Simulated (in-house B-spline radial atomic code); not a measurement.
Response of neutral radium as one setting changes: the share of exact exchange in a PBE hybrid. A dash marks a strongly mixed or unbound state. Computed with an all-electron radial atomic-structure program (B-spline basis): linear response of the closed shell [Rn] 7s2 with the functional's adiabatic kernel; scalar-relativistic (spin-free one-electron X2C), finite nucleus, no spin-orbit coupling, no double excitations, S, P, D and F terms only; shells from n = 5 respond.

Spin-orbit coupling is strong here, so these LS terms don't match observed levels.

```
share of exact exchange in a PBE hybrid  lowest 1P (eV)  lowest 3P, Tamm-Dancoff (eV)  minus highest occupied level (eV)  α (bohr³)
                                      0   7s → 7p 2.577                 7s → 7p 1.799                              3.268      246.5
                                    0.1   7s → 7p 2.568                 7s → 7p 1.769                              3.462      250.5
                                    0.2   7s → 7p 2.556                 7s → 7p 1.737                              3.653      254.8
                                    0.3   7s → 7p 2.543                 7s → 7p 1.705                              3.844      259.3
                                    0.4               ?                             ?                                  ?          ?
                                    0.5   7s → 7p 2.513                 7s → 7p 1.639                              4.219      269.1
                                    0.6   7s → 7p 2.495                 7s → 7p 1.605                              4.405      274.4
                                    0.7   7s → 7p 2.477                 7s → 7p 1.570                              4.589        280
                                    0.8               ?                             ?                                  ?          ?
                                    0.9   7s → 7p 2.435                 7s → 7p 1.500                              4.951      292.1
                                      1   7s → 7p 2.413                 7s → 7p 1.464                              5.130      298.6
```

Question: What belongs in the row for 0.4?

Answer: lowest 1P (eV): 7s → 7p 2.529; lowest 3P, Tamm-Dancoff (eV): 7s → 7p 1.672; minus highest occupied level (eV): 4.032; α (bohr³): 264.1.

Question: What belongs in the row for 0.8?

Answer: lowest 1P (eV): 7s → 7p 2.456; lowest 3P, Tamm-Dancoff (eV): 7s → 7p 1.535; minus highest occupied level (eV): 4.771; α (bohr³): 285.9.

Timing: 11 timed runs behind this took 1.1 to 1.8 s of wall time each (median 1.5 s), on one thread of Intel Xeon 6975P-C (Granite Rapids). The hosts were shared with other jobs, which can slow a run.
